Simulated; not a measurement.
Reactions of GeH6O2Si, SMILES `O[SiH](O)[GeH3]`.

Computed with an electronic-structure code on PBE0-D4/def2-TZVP structures; ΔE is electronic, products minus reactants. CBS: MP2 limit from def2 TZ/QZ plus the TZ coupled-cluster correction, frozen cores. This one scheme is used for every species. DFT in def2-TZVPP. def2 core potentials past Kr. For Ga, Ge, Sn outer-core shells are correlated without core-valence functions, which leaves a few kJ/mol of doubt a bond. Scalar relativity is left out up to krypton. Each species was taken in one conformer, which may not be the lowest. Close contacts that the SMILES don't draw, and that count in the energies: Ga···O 2.24 Å in `O[SiH2][CH2][GaH2]`; Ga···O 2.24 Å in `O[SiH]([GeH3])[CH2][GaH2]`.

```tsv
reaction	PBE-D4 (eV)	CCSD(T)/CBS(def2) (eV)
`O[SiH](O)[GeH3]` + `O[SiH2][CH2][GaH2]` → `O[SiH]([GeH3])[CH2][GaH2]` + `O[SiH2]O`	-0.09	-0.13
`O[SiH](O)[GeH3]` + `CN[SiH2]F` → `C[N]([GeH3])[SiH2]F` + `O[SiH2]O`	0.14	-0.08
`O[SiH](O)[GeH3]` + CH₃OH → `C[O][GeH3]` + `O[SiH2]O`	-0.02	-0.19
`O[SiH](O)[GeH3]` + `SS` → `S[S][GeH3]` + `O[SiH2]O`	-0.35	-0.46
`O[SiH](O)[GeH3]` + `[OH][Sn]([F])([F])[SiH3]` → `O[SiH]([SiH3])[GeH3]` + `[OH][Sn]([OH])([F])[F]`	1.33	1.39
`O[SiH](O)[GeH3]` + `NN([SiH3])[SiH3]` → `N[SiH](O)O` + `[SiH3][N]([SiH3])[GeH3]`	-2.37	-2.81
```

Largest T1 diagnostic: 0.015, for `[OH][Sn]([OH])([F])[F]`.

Wall times of runs on species here: PBE0-D4/def2-TZVP vibrational analysis (15 runs), 11 s to 4.3 min each. They ran on 2 to 4 threads of various AMD EPYC, Arm Neoverse and Intel Xeon processors (where recorded), plus one NVIDIA H100 GPU for 3 of the runs. Some shared hosts and GPUs; development build.
